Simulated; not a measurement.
Values are calculated unless marked as measured or tabulated.
Rn, 86 electrons, occupied as [Rn] (the NIST ground configuration).

Level of theory: non-relativistic Kohn-Sham, LDA (Slater exchange, Perdew-Wang correlation), spin-polarised, spherical densities, point nucleus; relativity is left out, which matters for an element this heavy (a radial shooting solver on a logarithmic mesh with Libxc functionals).

Energy parts (hartree):
part                       energy
total                 -21861.3113
kinetic                21854.6725
electron-nucleus      -51966.0938
Hartree                 8631.9892
exchange-correlation    -381.8792

Orbitals (lengths in bohr, moments of r in powers of bohr; <r^-3> diverges for s and p1/2; r(90%) holds 90 % of the orbital's charge):
orbital  occ.  eigenvalue (hartree)  r(90%)  <r^-3>
1s          2             -3204.756  0.0313       -
2s          2             -546.5780   0.113       -
2p          6             -527.5331   0.100   22760
3s          2             -133.3691   0.269       -
3p          6             -124.1728   0.261    5066
3d         10             -106.9450   0.236   913.9
4s          2             -31.23066   0.571       -
4p          6             -27.10884   0.579    1256
4d         10             -19.44985   0.595   204.8
4f         14              -8.95317   0.624   49.50
5s          2              -5.88949    1.22       -
5p          6              -4.40852    1.30   265.0
5d         10              -1.91115    1.57   32.77
6s          2              -0.62649    3.04       -
6p          6              -0.29314    3.76   29.63

The highest occupied level is 6p at -7.977 eV. Summed over all electrons, <r^2> = 80.47 bohr^2, which gives a Langevin (diamagnetic) susceptibility term of -63.7 x 10^-6 cm^3/mol.

Cost: the run behind this needed 0.2 s (wall time) on one thread (processor not recorded).
